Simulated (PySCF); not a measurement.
Screening by computed properties: pick the candidate that meets the target.

Each SMILES stands for a single optimised conformer of the isolated species, non-relativistic unless stated. Electronic properties by PySCF.

Dipoles, sizes and rotational constants follow the conformer. The torsions of the flexible species, by atom-mapped SMILES:
- `[O:1]=[CH:2][O:3][Si@H:4]([F:5])[CH:6]1[CH2:7][CH2:8]1`: O1–C2–O3–Si4 1°, C2–O3–Si4–F5 179°, O3–Si4–C6–C7 169°
- `[CH3:1][O:2][C@@:3]1([F:4])[SiH2:5][C@@H:6]1[CH:7]=[O:8]`: C1–O2–C3–F4 64°, Si5–C6–C7–O8 124°
- `[O:1]=[C:2]([OH:3])[C@:4]1([CH2:5][F:6])[CH2:7][SiH2:8]1`: O1–C2–C4–C5 170°, C2–C4–C5–F6 161°, H–O3–C2–O1 0°
- `[CH2:1]=[CH:2][CH2:3][O:4][C:5](=[O:6])[SiH2:7][F:8]`: C1–C2–C3–O4 126°, C2–C3–O4–C5 -85°, C3–O4–C5–O6 0°, O4–C5–Si7–F8 55°
- `[CH2:1]=[N:2]/[N:3]=[CH:4]\[CH:5]([CH3:6])[CH3:7]`: C1–N2–N3–C4 -102°, N3–C4–C5–C6 118°

Question: Wanted: electronic spatial extent ⟨r²⟩ about the centre of nuclear charge between 1140 bohr² and 1400 bohr² (CAM-B3LYP/def2-SVPD) and HOMO–LUMO gap above 8.6 eV (CAM-B3LYP/def2-SVPD), at GFN2-xTB geometries. Which candidate meets both?
A. `O=C(O)[C@]1(CF)C[SiH2]1`
B. `O=CO[Si@H](F)C1CC1`
C. `CO[C@@]1(F)[SiH2][C@@H]1C=O`
D. `C=CCOC(=O)[SiH2]F`

Answer: B. Computed values:
```
                    species  electronic spatial extent ⟨r²⟩ about the centre of nuclear charge  HOMO–LUMO gap
    O=C(O)[C@]1(CF)C[SiH2]1                                                         1099 bohr²        8.83 eV
CO[C@@]1(F)[SiH2][C@@H]1C=O                                                         1181 bohr²        8.34 eV
         O=CO[Si@H](F)C1CC1                                                         1240 bohr²       10.83 eV
          C=CCOC(=O)[SiH2]F                                                         1510 bohr²        9.07 eV
```

Question: Wanted: HOMO energy above -9.6 eV (CAM-B3LYP/def2-SVPD) and lowest triplet excitation (Tamm–Dancoff) below 3.8 eV (TDA CAM-B3LYP/def2-SVPD), at GFN2-xTB geometries. Which candidate meets both?
A. `C=CCOC(=O)[SiH2]F`
B. `CO[C@@]1(F)[SiH2][C@@H]1C=O`
C. `O=CO[Si@H](F)C1CC1`
D. `C=N/N=C\C(C)C`

Answer: B. Computed values:
```csv
species,HOMO energy,lowest triplet excitation (Tamm–Dancoff)
O=CO[Si@H](F)C1CC1,-10.06 eV,5.29 eV
C=CCOC(=O)[SiH2]F,-9.16 eV,4.23 eV
CO[C@@]1(F)[SiH2][C@@H]1C=O,-8.55 eV,3.68 eV
C=N/N=C\C(C)C,-8.13 eV,3.84 eV
```

Run times: 5 timed runs behind this (TDDFT CAM-B3LYP/def2-SVPD; inputs of 15 to 17 atoms) took 63 s to 2.6 min of wall time each (median 75 s), on one thread of various AMD EPYC, Arm Neoverse and Intel Xeon processors (where recorded). Some hosts were shared with other jobs, which can slow a run.
